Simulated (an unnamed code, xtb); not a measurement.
One start, two levels: Cu2F2, start arrangement: twisted.

```xyz
4

Cu     0.0373    -1.2680    -0.7265
Cu     0.8532     0.4614     1.0938
F     -0.2550    -0.3819    -2.3693
F     -0.6353     1.1884     2.0021
```
Charge 0, spin multiplicity 1.

With GFN2-xTB as run in xtb the first stationary point (minimum) lies 32.2 kcal/mol below the start; the atoms rearrange to a network that is planar, 4 bonds (2 Cu with 2 neighbours, 2 F with 2 neighbours); point group D2h.

**Question.** What does B3LYP (VWN5)-D3(BJ)/def2-TZVP, restricted as run in the unnamed code give from the same start?

**Answer.** The same connectivity: the first stationary point (minimum) lies 40.3 kcal/mol below the start; the atoms rearrange to a network that is planar, 4 bonds (2 Cu with 2 neighbours, 2 F with 2 neighbours); point group D2h.
Distances (Å): Cu1–F3 1.988, Cu1–F4 1.988, Cu2–F3 1.988, Cu2–F4 1.988; angles (°): F3–Cu1–F4 101.4, F3–Cu2–F4 101.4, Cu1–F3–Cu2 78.6, Cu1–F4–Cu2 78.6.  Bonds are judged by distance (1.2 times the sum of covalent radii, 1.32 for bridging hydrogen, 1.5 where pieces are held stiffly; atoms across a flat four-ring of two O, N, S or halogen bridges, and doubly bridged s-block atoms, are not joined).
